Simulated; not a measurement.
Q: Isoelectronic series with 73 electrons, all held in the configuration [Xe] 4f14 5d3 6s2, which need not be the ground one along the series. Method: Dirac Kohn-Sham, PBE, spin-unpolarised, spherical densities, finite nucleus; open shells fill j = l - 1/2 first; Fermi nuclear charge, rms radius of each element as measured or else 0.836 A^(1/3) + 0.57 fm; computed with a radial shooting solver on a logarithmic mesh with Libxc functionals. Total energies (hartree) and mean radii <r> (bohr):

ion    E (hartree)   5d3/2  6s1/2   4f7/2
Ta     -15623.6387   2.219  3.319  0.6452
Re2+   -16713.9190   1.663  2.597  0.5836
Os3+   -17276.2527   1.521  2.375  0.5587
Ir4+   -17850.2277   1.413  2.199  0.5366
Pt5+   -18435.8594   1.325  2.056  0.5166
Au6+   -19033.3056   1.252  1.935  0.4986
Hg7+   -19642.6444   1.189  1.831  0.4821
Tl8+   -20264.0466   1.134  1.740  0.4669
Pb9+   -20897.5994   1.085  1.659  0.4528
Bi10+  -21543.4723   1.041  1.587  0.4397
Po11+  -22201.7586   1.002  1.522  0.4276
At12+  -22872.7981  0.9654  1.463  0.4162

Estimate the row of W+.

A: E (hartree) -16163.0550; 5d3/2 1.866; 6s1/2 2.893; 4f7/2 0.6121.

Timing: 13 timed runs behind this needed 0.24 to 0.28 s of wall time each (median 0.25 s), on one thread (processor not recorded).
